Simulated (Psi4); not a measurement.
H8Al2N2, singlet, geometry from GFN2-xTB (such geometries of metal compounds can be far from the true shape).

The Psi4 input:
```
memory 2 GB

molecule mol {
0 1
Al    1.399493   -0.054265   -0.082748
Al   -1.401114    0.052967   -0.049454
N     0.053378    1.372656    0.069067
H     0.076608    2.174809   -0.560434
H     0.079746    1.767903    1.014101
H     2.233194   -0.072631    1.225117
H     2.028186   -0.092765   -1.492921
N    -0.051338   -1.371023    0.097289
H    -0.089804   -2.185373   -0.515584
H    -0.054429   -1.747634    1.050264
H    -2.202497    0.097205    1.277850
H    -2.064208    0.063927   -1.444270
}

set {
  basis 6-31g
  reference rhf
}

energy('cepa(1)')
print_variables()
```

### Question
What is the computed nuclear repulsion energy (CEPA(1)/6-31G in Psi4)?

### Answer
219.4091 Eh

### Question
Predict the total energy from CEPA(1)/6-31G.

### Answer
-597.7605 Eh

### Question
What number of basis functions does CEPA(1)/6-31G give?

### Answer
60

### Question
Give the MP2 correlation energy at the level CEPA(1)/6-31G.

### Answer
-0.3137 Eh
